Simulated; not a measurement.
Values are calculated unless marked as measured or tabulated.
Correlation energies from several functionals, in hartree. Species: Ag19+ [Ar] 3d10; Rb [Kr] 5s1; Cd7+ [Kr] 4d5. Code: a radial shooting solver on a logarithmic mesh with Libxc functionals. Model: non-relativistic Kohn-Sham, exchange-only PBE, spin-polarised, spherical densities, point nucleus. Every spin shell is full or empty, so the densities are truly spherical. Functionals are evaluated on that one density, not self-consistently.

| functional | Ag19+ | Rb | Cd7+ |
|---|---|---|---|
| PW92 | -3.1402 | -3.3429 | -4.0995 |
| VWN5 | -3.1533 | -3.3580 | -4.1181 |
| PZ | -3.1442 | -3.3410 | -4.0910 |
| Wigner | -1.5451 | -1.9268 | -2.1327 |
| PBE | -1.5679 | -1.7967 | -2.2146 |
| LYP | -1.5061 | -1.7818 | -2.1141 |
| PW91 | -1.7373 | -1.9488 | -2.4100 |
| OP (B88) | -1.5070 | -1.7190 | -2.0575 |
| revTPSS | -1.5848 | -1.8259 | -2.2409 |
| SCAN | -1.5431 | -1.7970 | -2.1930 |
| r2SCAN | -1.5550 | -1.8120 | -2.2096 |
| B95 | -2.0514 | -2.1613 | -2.7455 |

Cost: 3 timed runs behind this needed 0.32 to 0.42 s of wall time each, on one thread (processor not recorded).
